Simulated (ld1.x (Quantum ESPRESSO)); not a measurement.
# Pseudopotential generation for astatine: TM, PBEsol, scalar-relativistic.

* Element: astatine
* Generator: ld1.x (Quantum ESPRESSO) 7.5
* Type: norm-conserving Troullier–Martins (Kleinman–Bylander form)
* Functional: PBEsol
* Relativity: scalar-relativistic
* Frozen core: [Xe] 4f14 5d10
* Valence charge: 7
* Reference configuration: 6s2 6p5
* Partial waves: 6s (bound): rc 1.45 bohr; 6p (bound): rc 2.00 bohr; 6d channel at 0.3 Ry: rc 2.00 bohr
* Local potential: the d channel
* Core correction: a·sin(br)/r model core inside 0.90 bohr

All-electron outer shells of the reference configuration (PBEsol, scalar-relativistic, ld1.x):

```json
{"shell": "5p", "level (eV)": "-116.78", "outermost node (bohr)": "0.46", "outermost maximum (bohr)": "0.81"}
{"shell": "5d", "level (eV)": "-39.60", "outermost node (bohr)": "0.49", "outermost maximum (bohr)": "0.97"}
{"shell": "6s", "level (eV)": "-19.43", "outermost node (bohr)": "0.93", "outermost maximum (bohr)": "1.70"}
{"shell": "6p", "level (eV)": "-6.69", "outermost node (bohr)": "1.07", "outermost maximum (bohr)": "2.16"}
```

(1) Estimate the cutoffs (Ry, on a coarse ladder) from which the occupation-weighted sum of valence levels, in a spherical-Bessel basis at the reference potential, stays within 10 and 1 mRy of its value at 400 Ry.

(2) What does a ghost test show?

(3) Which valence shell sets the plane-wave cutoff?

(4) Tests: 6s2 6p4; 6s2 6p3; 6s2 6p2; 6s1 6p5; 6s2 6p1; 6s1 6p6; 6s2 6p5.3. Which has the largest error in its energy relative to the reference configuration, and how large is it?

Answers

(1) 60 Ry and 120 Ry.

(2) Ghost states, extra bound levels that the all-electron valence spectrum of the same l lacks: s at -568.7 eV, p at -217.8 eV. A true bound ghost makes a file unfit for plane-wave use. The logarithmic derivative shows an extra or strongly shifted pseudo pole above the reference energy (d near 0.82 Ry).

(3) 6s: its level needs 110 Ry to come within 1 mRy, against 30 Ry for 6p.

(4) 6s2 6p1, with -312 meV (all-electron minus pseudo) on +94.16 eV.

The run behind this took 2.2 s (wall time) on one thread (processor not recorded).
